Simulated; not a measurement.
Gas-phase electronic energies from the program, PBE0-D4/def2-TZVP geometries. CCSD(T)/CBS adds triple-zeta CCSD(T) − MP2 to the extrapolated MP2 energy (def2 sets, frozen cores). Functionals use def2-TZVPP. B3LYP here is the variant with VWN-RPA as its local correlation; programs differ in this. def2 core potentials past Kr. For I outer-core shells are correlated without core-valence functions, which leaves a few kJ/mol of doubt a bond. Each species was taken in one conformer, which may not be the lowest.

Consider the redistribution: `C#C[SiH](OC)OC` + `O[SiH2]I` → `CO[SiH](I)OC` + `C#C[SiH2]O`.

| level | ΔE (kJ/mol) |
| --- | --- |
| r2SCAN-D4 | -3.8 |
| PBE0-D4 | -4.0 |
| B3LYP-D4 | -4.8 |
| PBE | -3.6 |
| PBE0 | -2.8 |
| SCS-MP2/def2-QZVPP | -4.9 |
| HF/CBS(def2) | -0.2 |
| MP2/CBS(def2) | -6.8 |

Q: What does CCSD(T)/CBS give? (Best estimate.)

A: The calculation gave: -5.2 kJ/mol. The listed levels differ from it by 1.4, 1.2, 0.4, 1.6, 2.4, 0.3, 5.0, -1.6 kJ/mol.

Largest T1 diagnostic among the species: 0.012.

In def2-TZVPP, CCSD(T) changes the Hartree–Fock value by −3.7 kJ/mol (the triples alone add −0.8 kJ/mol) and MP2 changes it by −5.3 kJ/mol.

CCSD(T)/CBS has its own doubt, a few kJ/mol and more with outer-core shells, so smaller differences from it don't rank the levels.

Wall times of runs on species here (6 to 15 atoms): PBE0-D4/def2-TZVPP single point (4 runs), 2.6 to 14 s each on 2 threads, plus one NVIDIA H100 GPU for 2 of the runs; PBE0-D4/def2-TZVP vibrational analysis (2 runs), 1.7 min each on 2 threads. They ran on various AMD EPYC and Arm Neoverse processors. The hosts and some GPUs were shared, so the times are rough. The program was a development build.
